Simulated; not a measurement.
Input for the program: U-CCSD(T)/def2-SVP on Al2Br2H4 (SMILES [AlH2][Br].[AlH2][Br]), a point of a bond scan (R = 1.253 Å). The run froze 38 orbitals, filled d shells among them.

Input:
```yaml
crystal:
  periodic: [false, false, false]
  atoms:
    - {symbol: Al, position_ang: [1.71222689, 0.01315889, -0.00901297]}
    - {symbol: Al, position_ang: [-1.71220507, -0.01328194, -0.01235774]}
    - {symbol: Br, position_ang: [-0.01387739, 1.79798504, -0.00539268]}
    - {symbol: H, position_ang: [2.27731433, 0.02396699, 1.10931825]}
    - {symbol: H, position_ang: [2.39371034, 0.01028497, -1.41938263]}
    - {symbol: Br, position_ang: [0.01386723, -1.79792776, 0.01534077]}
    - {symbol: H, position_ang: [-2.42141804, -0.01070176, 1.38417364]}
    - {symbol: H, position_ang: [-2.39080664, -0.02665738, -1.42405585]}
basis:
  gaussian:
    orbitals: def2-SVP
correlation: {method: ccsd_t, electrons: outside_noble_gas}
scf: {omitted_lower_state_checks: [cluster_reference]}
magnetization: {spin_polarized: true, initial_magnetization: 0}
```

It printed:

```
WARN dft: RAYON_NUM_THREADS=6 ignored (pool sized by the plan → 6); use --threads N
Functional definition: HF
these checks for a lower state are left out or cut short: cluster_reference
integrals: 0.34 GiB planned
1127 factors; integrals over basis functions are off by at most 1.3e-3 eV
mean field: 1.24 GiB planned
mean field evaluation 1: about -153207.7056 eV, gradient 1.0e1 eV
mean field evaluation 2: about -153207.7245 eV, gradient 1.0e1 eV
mean field evaluation 4: about -153208.7130 eV, gradient 1.2e0 eV
mean field evaluation 8: about -153208.7236 eV, gradient 6.0e-4 eV
mean field -153208.72356800 eV, -5630.3167425211 hartree, gradient 2.9e-6 eV, S^2 0.000000; 0 other end points of the search recorded, 0 dependent functions left out
38 core orbitals not correlated
reference -153208.72356800 eV, -5630.3167425211 hartree; 12, 12 occupied and 70, 70 virtual orbitals, 1127 factors
second order -10.42744462 eV of doubles, -0.00000000 eV of singles
coupled cluster: 0.61 GiB planned
cycle   1  -11.44873802 eV  change    -1.0e0 eV  update   7.4e-2
cycle   2  -11.78652933 eV  change   -3.4e-1 eV  update   2.3e-2
cycle   3  -11.81424117 eV  change   -2.8e-2 eV  update   6.4e-3
cycle   4  -11.81153514 eV  change    2.7e-3 eV  update   1.9e-3
cycle   5  -11.81098955 eV  change    5.5e-4 eV  update   4.7e-4
cycle   6  -11.81095533 eV  change    3.4e-5 eV  update   1.3e-4
cycle   7  -11.81095471 eV  change    6.1e-7 eV  update   4.0e-5
cycle   8  -11.81096502 eV  change   -1.0e-5 eV  update   1.1e-5
perturbative correction -0.26091598 eV, -0.0095884854 hartree
Total energy: -153220.79544900 eV, -5630.7603759653 hartree
Checks for a lower state left out: cluster_reference
```

The run converged.

Cost: very roughly 21 core-seconds.
